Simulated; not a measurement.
`[OH][AlH][SiH2]O` + CH₄ → `C[SiH2][AlH][OH]` + H₂O  (formal exchange of groups at the Si–O bond)

Gas-phase electronic energies from the program, PBE0-D4/def2-TZVP geometries. CBS: MP2 limit from def2 TZ/QZ plus the TZ coupled-cluster correction, frozen cores. This one scheme is used for every species. Functionals use def2-TZVPP. One conformer a species, not always the lowest.

CCSD(T)/CBS gives +0.80 eV.

Problem. Another level gave +0.76 eV. Which?
A. LDA (SPW92)/def2-TZVPP
B. BHLYP/def2-TZVPP
C. BLYP-D4/def2-TZVPP
D. ωB97M-V/def2-TZVPP

Solution. A. LDA (SPW92) 0.76, BLYP-D4 0.88, ωB97M-V 0.83, BHLYP 0.94 eV.

Problem. What do rigid-rotor, harmonic-oscillator terms from PBE0-D4/def2-TZVP frequencies (298.15 K, 1 bar) make of the CCSD(T)/CBS value? (Best estimate.)

Solution. The program gave: ΔZPE = -0.02 eV, ΔH = +0.79 eV, ΔS = 11 J/(mol·K), ΔG = +0.76 eV. Modes under 50 cm⁻¹ make the entropy rough.

Largest T1 diagnostic among the species: 0.013.

The D4 term adds −0.04 eV with B3LYP and −0.02 eV with PBE0; it sums over pairs of atoms, weighted by their polarisabilities, and B3LYP, whose exchange is more repulsive, gets the larger term. At CCSD(T), def2-SVP lies −0.06 eV from the extrapolated value and def2-TZVPP +0.01 eV.

B3LYP here is the variant with VWN-RPA as its local correlation; programs differ in this.

CCSD(T)/CBS has its own doubt, a few kJ/mol and more with outer-core shells, so smaller differences from it don't rank the levels.

Wall-clock times of runs on species here (3 to 11 atoms): BLYP-D4/def2-TZVPP single point (4 runs), 0.2 to 2.6 s each; PBE0-D4/def2-TZVPP single point (4 runs), 0.2 to 3.4 s each; PBE0-D4/def2-TZVP relaxation (4 runs), 0.8 to 48 s each; PBE0-D4/def2-TZVP vibrational analysis (4 runs), 0.8 s to 2.4 min each. They ran on 2 threads of Arm Neoverse V1 or Intel Xeon Platinum 8488C (where recorded). Some hosts were shared, and the program was a development build.
